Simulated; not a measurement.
Input (CCSD(T)/cc-pV(Q+d)Z):
A basis named .json is the Basis Set Exchange file of that set.

Input:
```yaml
crystal:
  periodic: [false, false, false]
  atoms:
    - {symbol: Si, position_ang: [-0.24911664, -0.34554293, 0.47556201]}
    - {symbol: H, position_ang: [-1.03104073, -1.22405466, -0.56426854]}
    - {symbol: F, position_ang: [0.50207486, 0.67351730, -0.67706661]}
basis:
  gaussian:
    orbitals: cc-pV_Q+d_Z.json
total_charge: -1
magnetization: {spin_polarized: true, initial_magnetization: 1}
correlation: {method: ccsd_t, electrons: outside_noble_gas}
```

Output:

```
Functional definition: HF
integrals: 0.57 GiB planned
915 factors; integrals over basis functions are off by at most 8.4e-4 eV
mean field: 0.40 GiB planned
mean field evaluation 1: about -10583.8213 eV, gradient 2.2e1 eV
mean field evaluation 2: about -10583.8266 eV, gradient 2.2e1 eV
mean field evaluation 4: about -10585.8805 eV, gradient 2.1e0 eV
mean field evaluation 8: about -10585.9651 eV, gradient 1.8e-1 eV
mean field evaluation 16: about -10585.2308 eV, gradient 1.7e1 eV
mean field evaluation 32: about -10575.9014 eV, gradient 3.2e-1 eV
mean field evaluation 64: about -10583.0343 eV, gradient 8.7e-1 eV
mean field evaluation 96: about -10583.5237 eV, gradient 8.7e-4 eV
mean field -10585.96579024 eV, -389.0270673659 hartree, gradient 1.4e-6 eV, S^2 0.784662; 2 other end points of the search recorded, 0 dependent functions left out
determinant -10585.96579024 eV, -389.0270673659 hartree, with singles and doubles -10597.34627998 eV, -389.4452926500 hartree
determinant -10583.52365712 eV, -388.9373206293 hartree, with singles and doubles -10595.16584642 eV, -389.3651631945 hartree
determinant -10583.07171094 eV, -388.9207119134 hartree, with singles and doubles -10594.54901679 eV, -389.3424951239 hartree
6 core orbitals not correlated
reference -10585.96579024 eV, -389.0270673659 hartree; 7, 6 occupied and 136, 137 virtual orbitals, 915 factors
second order -10.79928552 eV of doubles, -0.00000000 eV of singles
coupled cluster: 1.43 GiB planned
cycle   1  -11.18695265 eV  change   -9.9e-1 eV  update   2.3e-2
cycle   2  -11.21478563 eV  change   -2.8e-2 eV  update   5.1e-3
cycle   3  -11.21290292 eV  change    1.9e-3 eV  update   2.3e-3
cycle   4  -11.21402890 eV  change   -1.1e-3 eV  update   9.2e-4
cycle   5  -11.21456016 eV  change   -5.3e-4 eV  update   4.4e-4
cycle   6  -11.21465365 eV  change   -9.3e-5 eV  update   2.0e-4
cycle   7  -11.21469009 eV  change   -3.6e-5 eV  update   8.5e-5
cycle   8  -11.21473380 eV  change   -4.4e-5 eV  update   3.6e-5
cycle   9  -11.21472404 eV  change    9.8e-6 eV  update   1.6e-5
cycle  10  -11.21471436 eV  change    9.7e-6 eV  update   7.9e-6
perturbative correction -0.39214414 eV, -0.0144110313 hartree
Total energy: -10597.57264873 eV, -389.4536115482 hartree
```
